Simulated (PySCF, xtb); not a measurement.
C2H5FO2Si, SMILES FC1([SiH3])OCO1.

Harmonic wavenumbers (cm⁻¹) from GFN2-xTB run with xtb 6.7.1 at its own minimum, in rising order: 74, 114, 183, 202, 407, 430, 538, 566, 577, 728, 744, 771, 888, 954, 1049, 1067, 1089, 1089, 1121, 1202, 1265, 1485, 2299, 2314, 2322, 2891, 2934.

Task: What does PBE-D3(BJ)/def2-SVP (PySCF) give at its own minimum? (The exact figures need the calculation; the answer reports its results.)

Result: 123, 144, 207, 226, 395, 426, 564, 605, 624, 860, 902, 904, 926, 952, 1009, 1035, 1054, 1087, 1120, 1163, 1337, 1488, 2179, 2196, 2200, 2931, 2991. Paired by order, the mean absolute difference is 52 cm⁻¹ and the zero-point energies are 41.9 and 42.4 kcal/mol.
